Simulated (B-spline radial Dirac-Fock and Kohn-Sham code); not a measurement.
**Two-hole binding energies of At**

System: neutral astatine, configuration [Xe] 4f14 5d10 6s2 6p5.

The computed values come from a radial B-spline solver: Dirac-Fock (average of configuration) total-energy differences with a finite nucleus, the Breit interaction including its frequency dependence, and self-energy and vacuum-polarisation corrections. U is the two-hole binding energy less the two single-hole energies, the effective repulsion of the holes after relaxation. Each two-hole energy is an average over J within one jj subconfiguration.

```csv
holes,E(a) (eV),E(b) (eV),E(ab) (eV),U (eV)
2p1/2⁻²,16784.4,16784.4,33930.8,362.0
2s⁻¹ 2p3/2⁻¹,17495.2,14214.4,31948.2,238.6
2p1/2⁻¹ 3s⁻¹,16784.4,4327.2,21223.0,111.5
2s⁻¹ 3d3/2⁻¹,17495.2,2910.8,20524.8,118.8
2p3/2⁻¹ 3s⁻¹,14214.4,4327.2,18649.3,107.7
3p1/2⁻²,4008.6,4008.6,8105.7,88.6
3p1/2⁻¹ 3p3/2⁻¹,4008.6,3423.5,7507.3,75.2
3p3/2⁻²,3423.5,3423.5,?,?
3d5/2⁻²,2789.7,2789.7,5665.2,85.8
4d3/2⁻²,538.7,538.7,1109.7,32.2
4f5/2⁻²,213.2,213.2,458.1,31.8
4f5/2⁻¹ 4f7/2⁻¹,213.2,206.9,452.7,32.6
5d3/2⁻¹ 5d5/2⁻¹,48.19,44.25,107.2,14.7
5d5/2⁻²,44.25,44.25,102.9,14.4
```

Q: Give the missing two-hole energy and U.

A: E(ab) = 6920.3 eV and U = 73.3 eV.
